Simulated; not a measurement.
Reactions of FGaH$_{4}$Si (`F[SiH2][GaH2]`).

Program: an electronic-structure code. Geometries: PBE0-D4/def2-TZVP. ΔE: electronic, gas phase. CBS: MP2 limit from def2 TZ/QZ plus the TZ coupled-cluster correction, frozen cores. This one scheme is used for every species. For Ga outer-core shells are correlated without core-valence functions, which leaves a few kJ/mol of doubt a bond. Scalar relativity is left out up to krypton. One conformer a species, not always the lowest. Close contacts that the SMILES don't draw, and that count in the energies: H···Ga 2.03 Å in `[SiH3]CC[SiH2][SiH2][GaH2]`.

(1) Order these by ΔE at CCSD(T)/CBS, lowest first. (Estimate.)
A. `F[SiH2][GaH2]` + `N#[C][GaH][F]` → `N#C[SiH2][GaH2]` + `[F][GaH][F]`
B. `F[SiH2][GaH2]` + `C#CO[CH2][AlH][OH]` → `[OH][AlH][CH2]O[SiH2]F` + `C#[C][GaH2]`
C. `F[SiH2][GaH2]` + `[OH][AlH2]` → `[AlH2][O][GaH2]` + `F[SiH3]`
D. `F[SiH2][GaH2]` + `B[SiH2]CF` → `[BH2][GaH2]` + `FC[SiH2][SiH2]F`
E. `F[SiH2][GaH2]` + `[SiH3]CC[SiH3]` → `[SiH3]CC[SiH2][SiH2][GaH2]` + H–F

Largest T1 diagnostic: 0.015, for `[AlH2][O][GaH2]`.

## Answers

(1) B (-49.6 kcal/mol), C (-18.8 kcal/mol), D (+0.4 kcal/mol), A (+6.6 kcal/mol), E (+19.2 kcal/mol).

Wall-clock times of runs on species here: PBE0-D4/def2-TZVP vibrational analysis (13 runs), 1.2 s to 3.8 min each. They ran on 2 to 4 threads of various Arm Neoverse and Intel Xeon processors (where recorded). Some shared hosts; development build.
